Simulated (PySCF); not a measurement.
B(Me)2(NHMe) (C3H10BN), SMILES CNB(C)C. Atoms are numbered in the order given.

```xyz
15

B      0.0777    -0.0007     0.5058
C     -0.0715    -0.7509     1.8947
H     -0.5582    -1.7392     1.8363
H     -0.6492    -0.1307     2.6039
H      0.9203    -0.8893     2.3621
C      0.7529     1.4381     0.4324
H      1.6253     1.4468    -0.2450
H      1.0976     1.7918     1.4163
H      0.0494     2.1945     0.0402
N     -0.3982    -0.6268    -0.6585
C     -0.3753    -0.1423    -2.0226
H     -0.8233    -1.5442    -0.5621
H      0.0950     0.8490    -2.0635
H     -1.3920    -0.0460    -2.4452
H      0.1981    -0.8109    -2.6902
```
Charge 0, spin multiplicity 1.

Geometry: B3LYP-D3(BJ)/def2-SVP. Other conformers were not sampled.

The numbers are results of PBE/def2-TZVP in PySCF, not measurements.

ESP charges are fitted to the potential on shells at 1.4 to 2.0 van der Waals radii. Atomic charges (e):

```
atom  ESP fit    IAO  Löwdin  meta-Löwdin
----  -------  -----  ------  -----------
B1       0.70   0.24   -0.71         0.15
C2      -0.97  -0.58   -0.27        -0.46
H3       0.18   0.13    0.13         0.10
H4       0.22   0.15    0.15         0.13
H5       0.22   0.15    0.15         0.13
C6      -0.74  -0.58   -0.28        -0.47
H7       0.16   0.15    0.14         0.12
H8       0.17   0.15    0.14         0.12
H9       0.16   0.15    0.15         0.12
N10     -0.51  -0.35    0.17        -0.27
C11     -0.21  -0.32   -0.31        -0.25
H12      0.31   0.26    0.20         0.23
H13      0.11   0.15    0.13         0.13
H14      0.09   0.14    0.11         0.11
H15      0.09   0.14    0.11         0.11
```

Computed Mayer and Wiberg (Löwdin basis) orders of the bonds:
```csv
bond,Mayer,Wiberg
B1–C2,1.04,1.28
C2–H3,0.95,0.87
C2–H4,0.94,0.86
C2–H5,0.94,0.86
B1–C6,1.01,1.27
C6–H7,0.95,0.86
C6–H8,0.96,0.87
C6–H9,0.94,0.86
B1–N10,1.41,1.71
N10–C11,0.95,1.33
N10–H12,0.91,0.83
C11–H13,0.97,0.90
C11–H14,0.96,0.92
C11–H15,0.96,0.92
```
